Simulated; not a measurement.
`C[SiH](F)BS` + H₂Se → `C[SiH](F)[SeH]` + `BS` at 700 K and 1 bar (cleavage of the Si–B bond).

Program: an electronic-structure code. Geometries: PBE0-D4/def2-TZVP. ΔE: electronic, gas phase. CCSD(T)/CBS is the MP2 limit (def2-TZVPP, def2-QZVPP) plus CCSD(T) − MP2 in def2-TZVPP, frozen cores. This one scheme is used for every species. For Se outer-core shells are correlated without core-valence functions, which leaves a few kJ/mol of doubt a bond. Scalar relativity is left out up to krypton. One conformer a species, not always the lowest.

```json
{"species": "`C[SiH](F)BS`", "CCSD(T)/CBS energy (Eh)": "-853.19639", "H − E (kJ/mol)": "272.6", "S (J/(mol·K))": "500.4"}
{"species": "H₂Se", "CCSD(T)/CBS energy (Eh)": "-2401.89790", "H − E (kJ/mol)": "61.1", "S (J/(mol·K))": "251.1"}
{"species": "`C[SiH](F)[SeH]`", "CCSD(T)/CBS energy (Eh)": "-2830.74610", "H − E (kJ/mol)": "220.6", "S (J/(mol·K))": "449.2"}
{"species": "`BS`", "CCSD(T)/CBS energy (Eh)": "-424.38198", "H − E (kJ/mol)": "115.9", "S (J/(mol·K))": "297.3"}
```

H − E and S are ideal-gas, rigid-rotor, harmonic terms from PBE0-D4/def2-TZVP, for one conformer and one mirror image of each species. 1 Eh = 2625.50 kJ/mol, R = 8.31446 J/(mol·K).

Question: By hand: ΔE, ΔH, ΔS and ΔG.

Answer: ΔE = (-2830.74610) + (-424.38198) − (-853.19639) − (-2401.89790) = -0.03379 Eh = -88.7 kJ/mol. Δ(H − E) = 220.6 + 115.9 − 272.6 − 61.1 = 2.8, so ΔH = -85.9 kJ/mol. ΔS = 449.2 + 297.3 − 500.4 − 251.1 = -5.0 J/(mol·K). ΔG = -85.9 − 700 × (-5.0)/1000 = -82.4 kJ/mol.

Question: By hand: the equilibrium constant, and the temperature at which ΔG would vanish if ΔH and ΔS stayed fixed.

Answer: log₁₀ K = −ΔG/(RT ln 10) = 6.1. ΔG = 0 at ΔH/ΔS = 17180 K, far beyond where these terms or the molecules hold.

The number of gas molecules stays the same, so ΔS is small and ΔH decides. A doubt of 5 kJ/mol in ΔE shifts log₁₀ K by 0.4 here. Other conformers and mirror images would add mixing entropy, several J/(mol·K) or more a flexible species. Modes under 60 cm⁻¹, often nearly free rotors, make the harmonic entropy too high. These are equilibria of isolated gas molecules and say nothing of rates. Largest T1 diagnostic: 0.015 (customary marks: 0.02 for closed shells, 0.045 for open ones).

Wall times of runs on species here (3 to 11 atoms): PBE0-D4/def2-TZVPP single point (4 runs), 0.55 to 3.8 s each on 2 to 4 threads; CCSD(T)/def2-QZVPP single point (2 runs), 7.5 to 12 s each on 2 threads; PBE0-D4/def2-TZVP relaxation (4 runs), 3.7 to 21 s each on 2 to 4 threads; MP2/def2-QZVPP single point (2 runs), 14 to 24 s each on 4 threads; CCSD(T)/def2-TZVPP single point (4 runs), 1.4 s to 2 min each on 2 to 4 threads; PBE0-D4/def2-TZVP vibrational analysis (4 runs), 4.5 s to 2.2 min each on 2 to 4 threads. They ran on various AMD EPYC, Arm Neoverse and Intel Xeon processors (where recorded). Some hosts were shared, so the times are rough. The program was a development build.
